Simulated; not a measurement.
Question: Coulomb parameter of the 4f shell of the erbium ion Er3+ in the model configuration [Xe] 4f9 6p2, as a second difference U = [E(n + 0.5) + E(n - 0.5) - 2 E(n)] / (0.5)^2 with all orbitals relaxed. "Bare": the charge of the atom changes with n. "Screened": the 6p shell takes up the change at fixed total charge, which measures U(4f,4f) + U(6p,6p) - 2 U(4f,6p). Method: scalar-relativistic Kohn-Sham, PBE, spin-unpolarised, spherical densities, finite nucleus; Fermi nuclear charge, rms radius 5.2516 fm; computed with a radial shooting solver on a logarithmic mesh with Libxc functionals. Estimate both.

Answer: U(bare) = 22.164 eV, U(screened by 6p) = 11.348 eV, against the Slater integral F0(4f,4f) = 35.898 eV with frozen orbitals.

Timing: 5 timed runs behind this needed 0.13 to 0.14 s of wall time each (median 0.14 s), on one thread (processor not recorded).
